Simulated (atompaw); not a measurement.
Scattering properties, PAW (atompaw) potential for Ac

atompaw 4.2.0.5 input, output lines left out:

```
Ac 89
GGA-PBESOL loggrid 2001 logderivrange -8 5 326
7 7 6 5 0 0
7 0 1.75
7 1 0.25
6 2 1
5 3 0
0 0 0
c
c
c
c
c
v
v
c
c
c
c
v
v
c
c
v
v
c
v
3
3.00 2.40 2.75 2.40
n
n
n
y
3.45
n
modrrkj vanderbiltortho sinc
4 0 troulliermartins
2.70
2.35
3.00
3.00
1.60
3.00
3.00
3.00
```

The phase is arctan(r·u′/u) with u = r·R(r), unwrapped; energies in Ry, scanned from -8 to 5 Ry. A pole is an energy at which the radial function vanishes at the test radius. The pseudo phase is shifted by a multiple of π to meet the all-electron one at the reference energy, and phase errors are pseudo minus all-electron; the curves can meet again beyond the range given. Levels narrower than the energy grid can be missing from the lists of poles.

| channel | radius (bohr) | reference energy (Ry) | poles, all-electron | poles, pseudo | unbroken range about the reference energy with phases within 0.05 rad | phase error 1 Ry above the reference energy (rad) |
| --- | --- | --- | --- | --- | --- | --- |
| s | 3.01 | -0.26 | -2.17, 3.91 | -2.18, -1.98, 4.05 | above -2.0 | +0.009 |
| p | 3.01 | -0.11 | -1.08 | -5.26, -1.08 | -5.2 to 1.5 | +0.003 |
| d | 3.01 | -0.28 | -6.46, 0.88 | -6.46, 0.87, 1.75 | below 1.0 | +0.017 |
| f | 3.01 | -0.42 | -0.28, 3.87 | -0.29, 3.85 | below 0.6 | -0.048 |

Note: ghost states, extra bound levels that the all-electron valence spectrum of the same l lacks: p at -71.5 eV, s at -26.8 eV. A true bound ghost makes a file unfit for plane-wave use.

Phases in the f channel:

| E (Ry) | all-electron | pseudo |
| --- | --- | --- |
| -8.00 | 1.455 | 1.455 |
| -7.52 | 1.451 | 1.451 |
| -7.04 | 1.447 | 1.447 |
| -6.56 | 1.443 | 1.443 |
| -6.08 | 1.438 | 1.438 |
| -5.60 | 1.433 | 1.432 |
| -5.12 | 1.427 | 1.426 |
| -4.64 | 1.420 | 1.419 |
| -4.16 | 1.412 | 1.410 |
| -3.68 | 1.402 | 1.400 |
| -3.20 | 1.390 | 1.387 |
| -2.72 | 1.375 | 1.372 |
| -2.24 | 1.355 | 1.351 |
| -1.76 | 1.326 | 1.320 |
| -1.28 | 1.276 | 1.267 |
| -0.80 | 1.122 | 1.104 |
| -0.32 | -1.515 | -1.520 |
| 0.16 | -1.813 | -1.836 |
| 0.64 | -1.964 | -2.018 |
| 1.12 | -2.257 | -2.415 |
| 1.60 | -3.208 | -3.536 |
| 2.08 | -4.189 | -4.266 |
| 2.56 | -4.481 | -4.498 |
| 3.04 | -4.604 | -4.606 |
| 3.52 | -4.674 | -4.675 |
| 4.00 | -4.726 | -4.730 |
| 4.48 | -4.771 | -4.789 |
| 4.96 | -4.817 | -4.881 |

The atompaw run behind this took 3 s on one thread (processor not recorded).
